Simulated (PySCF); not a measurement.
Isomers of C5H9F3Ge. Computed with PBE0-D3(BJ)/def2-SVP geometry optimisation, gas phase (PySCF 2.14.0). Energies are electronic, without zero-point or thermal terms, for one conformer each. No frequencies were run at this level. Point groups hold within 0.08 Å.

Question: Order them by energy at this level, lowest first, and give relative energies in kcal/mol.
A. `[F:1][C:2]([F:3])([F:4])[C@@H:5]1[CH2:6][CH2:7][CH2:8][GeH2:9]1` with C2–C5–C6–C7 -88°, C5–C6–C7–C8 -50°, C6–C7–C8–Ge9 38°, C7–C8–Ge9–C5 -16°
B. `[F:1][C:2]([F:3])([F:4])[GeH2:5][CH:6]1[CH2:7][CH2:8][CH2:9]1` with C2–Ge5–C6–C7 -166°, Ge5–C6–C7–C8 99°, C6–C7–C8–C9 17°, C7–C8–C9–C6 -17°, Ge5–C6–C9–C8 -99°
C. `[CH3:1][C:2]1([C:3]([F:4])([F:5])[F:6])[CH2:7][GeH2:8][CH2:9]1` with C1–C2–C7–Ge8 137°, C2–C7–Ge8–C9 -11°, C7–Ge8–C9–C2 11°, C1–C2–C9–Ge8 -137°
D. `[CH2:1]=[C:2]([CH2:3][GeH3:4])[CH2:5][C:6]([F:7])([F:8])[F:9]` with C1–C2–C3–Ge4 99°, C1–C2–C5–C6 98°
E. `[F:1][C:2]([F:3])([F:4])[CH2:5][CH:6]1[CH2:7][GeH2:8][CH2:9]1` with C2–C5–C6–C7 68°, C5–C6–C7–Ge8 149°, C6–C7–Ge8–C9 -18°, C7–Ge8–C9–C6 18°, C5–C6–C9–Ge8 -150°

Answer: A (0.0), C (16.0), E (18.1), D (23.7), B (34.4).

As drawn, the highest has a four-membered ring, which the lowest lacks. Neighbours under 2.5 kcal/mol apart (CC1(C(F)(F)F)[CH2][GeH2][CH2]1 and FC(F)(F)CC1[CH2][GeH2][CH2]1) can change places with a better method, another conformer or zero-point energy.

```tsv
SMILES	E (Eh)	E rel (kcal/mol)	dipole (D)	point group	A, B, C (MHz)
FC(F)(F)[C@@H]1CC[CH2][GeH2]1	-2571.11408	0.0	2.47	C1	1842, 915.9, 734.9
CC1(C(F)(F)F)[CH2][GeH2][CH2]1	-2571.08857	16.0	2.03	Cs	2078, 790.4, 728.6
FC(F)(F)CC1[CH2][GeH2][CH2]1	-2571.08524	18.1	2.06	C1	3268, 452.3, 435.6
C=C([CH2][GeH3])CC(F)(F)F	-2571.07631	23.7	1.65	C1	2184, 484.8, 442.9
F[C](F)(F)[GeH2][CH]1CCC1	-2571.05927	34.4	2.57	C1	2256, 736.6, 657.8
```

Question: How do the relative energies change in single points at PBE/pcSseg-1 (no added dispersion term) on the same geometries?

Answer: 
```csv
SMILES,PBE0-D3(BJ)/def2-SVP (kcal/mol),PBE/pcSseg-1 (kcal/mol),shift
FC(F)(F)[C@@H]1CC[CH2][GeH2]1,0.0,0.0,0.0
CC1(C(F)(F)F)[CH2][GeH2][CH2]1,16.0,15.3,-0.7
FC(F)(F)CC1[CH2][GeH2][CH2]1,18.1,16.5,-1.6
C=C([CH2][GeH3])CC(F)(F)F,23.7,19.0,-4.7
F[C](F)(F)[GeH2][CH]1CCC1,34.4,30.2,-4.2
```

Each column counts from its own lowest isomer. The order is unchanged; the largest shift is 4.7 kcal/mol.

Wall time of the runs with 18 atoms in the input: PBE/pcSseg-1 NMR shielding (5 runs), 49 to 93 s each; PBE0-D3(BJ)/def2-SVP geometry optimisation (5 runs), 2.7 to 7.4 min each. They ran on one thread of various Arm Neoverse processors. This isn't a like-for-like benchmark. The hosts were shared with other jobs.
